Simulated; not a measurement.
Input:

Input:
```yaml
crystal:
  periodic: [false, false, false]
  atoms:
    - {symbol: C, position_ang: [-1.70345816, -0.82158574, -0.42605077]}
    - {symbol: C, position_ang: [-0.57951860, 0.05057871, 0.16201849]}
    - {symbol: C, position_ang: [-0.52169045, 1.42769907, -0.49865260]}
    - {symbol: C, position_ang: [0.69230231, -0.73077476, -0.00652922]}
    - {symbol: O, position_ang: [1.86069893, 0.06915361, 0.67621405]}
    - {symbol: H, position_ang: [-2.65467468, -0.30859008, -0.29303817]}
    - {symbol: H, position_ang: [-1.77366522, -1.79206422, 0.06621758]}
    - {symbol: H, position_ang: [-1.55782401, -0.98073214, -1.49585457]}
    - {symbol: H, position_ang: [-0.77544493, 0.15857401, 1.23661376]}
    - {symbol: H, position_ang: [-0.35550657, 1.33457491, -1.57377631]}
    - {symbol: H, position_ang: [0.26553022, 2.06089505, -0.08740342]}
    - {symbol: H, position_ang: [-1.46813513, 1.94616339, -0.35210667]}
    - {symbol: H, position_ang: [0.69901426, -1.69909476, 0.48738837]}
    - {symbol: H, position_ang: [1.04608912, -0.78957378, -1.03264474]}
    - {symbol: H, position_ang: [2.72140072, -0.38873599, 0.66588578]}
    - {symbol: H, position_ang: [1.64181404, 0.34985113, 1.58429050]}
basis:
  gaussian:
    orbitals: cc-pVQZ
total_charge: 1
magnetization: {spin_polarized: false}
correlation: {method: ccsd_t, electrons: outside_noble_gas}
```

Predict the final energy.

-233.66138 Eh (CCSD(T)/cc-pVQZ). The basis has 605 functions.

It need not be the lowest isomer of its formula.
